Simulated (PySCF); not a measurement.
FLi, charge -1, doublet, at the geometry optimised at the base level (a state made from the parent by changing its charge; the spin is typed, not shown lowest) (in this run its highest filled SCF level lies above zero, so its values depend strongly on the basis, on diffuse functions most of all). Base run: PBE/cc-pVDZ, frequencies in PySCF.

PySCF was given this input:
```python
from pyscf import gto, scf, dft
from pyscf.hessian import thermo

mol = gto.Mole()
mol.atom = '''
    Li   -0.00000000   -0.00000000   -1.22080554
    F     0.00000000    0.00000000    0.40693518
'''
mol.basis = 'cc-pvdz'
mol.charge = -1
mol.spin = 1
mol.verbose = 3
mol.build()

mf = dft.UKS(mol)
mf.xc = 'pbe'
mf.kernel()
hess = mf.Hessian().kernel()
freq = thermo.harmonic_analysis(mf.mol, hess)
thermo.dump_normal_mode(mf.mol, freq)
th = thermo.thermo(mf, freq['freq_au'], 298.15, 101325)
thermo.dump_thermo(mf.mol, th)
```

Each row names what was changed in the base input (with any setting that the change needs).

```json
[
 {"change": "base", "lowest frequency (cm⁻¹, imaginary negative)": "848", "highest frequency (cm⁻¹)": "848", "ZPE (kcal/mol)": "1.21", "G - E (kcal/mol)": "-11.40", "S (cal/mol/K)": "49.4", "symmetry number": "1"},
 {"change": "grids.level = 5", "lowest frequency (cm⁻¹, imaginary negative)": "848", "highest frequency (cm⁻¹)": "848", "ZPE (kcal/mol)": "1.21", "G - E (kcal/mol)": "-11.40", "S (cal/mol/K)": "49.4", "symmetry number": "1"},
 {"change": "geometry = the start, not optimised at this level", "lowest frequency (cm⁻¹, imaginary negative)": "414", "highest frequency (cm⁻¹)": "414", "ZPE (kcal/mol)": "0.59", "G - E (kcal/mol)": "-12.25", "S (cal/mol/K)": "50.7", "symmetry number": "1"},
 {"change": "basis, same geometry = STO-3G", "lowest frequency (cm⁻¹, imaginary negative)": "698", "highest frequency (cm⁻¹)": "698", "ZPE (kcal/mol)": "1.00", "G - E (kcal/mol)": "-11.62", "S (cal/mol/K)": "49.5", "symmetry number": "1"},
 {"change": "pressure (Pa) = 100", "lowest frequency (cm⁻¹, imaginary negative)": "848", "highest frequency (cm⁻¹)": "848", "ZPE (kcal/mol)": "1.21", "G - E (kcal/mol)": "-15.50", "S (cal/mol/K)": "63.1", "symmetry number": "1"},
 {"change": "temperature (K) = 400", "lowest frequency (cm⁻¹, imaginary negative)": "848", "highest frequency (cm⁻¹)": "848", "ZPE (kcal/mol)": "1.21", "G - E (kcal/mol)": "-16.55", "S (cal/mol/K)": "51.7", "symmetry number": "1"},
 {"change": "rotations projected out = off", "lowest frequency (cm⁻¹, imaginary negative)": "-25", "highest frequency (cm⁻¹)": "848", "ZPE (kcal/mol)": "1.21", "G - E (kcal/mol)": "-11.40", "S (cal/mol/K)": "49.4", "symmetry number": "1"},
 {"change": "geometry = optimised, then displaced by 0.05 Å", "lowest frequency (cm⁻¹, imaginary negative)": "815", "highest frequency (cm⁻¹)": "815", "ZPE (kcal/mol)": "1.16", "G - E (kcal/mol)": "-11.46", "S (cal/mol/K)": "49.4", "symmetry number": "1"},
 {"change": "grids.level = 1", "lowest frequency (cm⁻¹, imaginary negative)": "858", "highest frequency (cm⁻¹)": "858", "ZPE (kcal/mol)": "1.23", "G - E (kcal/mol)": "-11.38", "S (cal/mol/K)": "49.4", "symmetry number": "1"}
]
```

Harmonic values, unscaled, for an ideal gas; the base geometry was optimised at the base level, and rows that don't name a geometry use it.

Open shells are given as the SCF converged; they aren't shown to be the lowest states, and a large step between rows can be another state.
